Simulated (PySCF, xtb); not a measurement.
B(F)2(Cl)(HOMe) (CH4BClF2O), SMILES CO.B(F)(F)Cl (of its parts, which are bonded in the computed structure), neutral, multiplicity 1.

GFN2-xTB (xtb) at its own geometry gives an orbital gap of 8.28 eV and a dipole moment of 6.08 D.

Coordinates come from a B3LYP-D3(BJ)/def2-SVP optimisation.

Problem. What does PBE/def2-TZVP (PySCF) give? (Estimate from the structure and the level; the computed values follow.)

Solution. gap 6.05 eV (levels -7.06 and -1.01 eV), dipole 5.42 D.
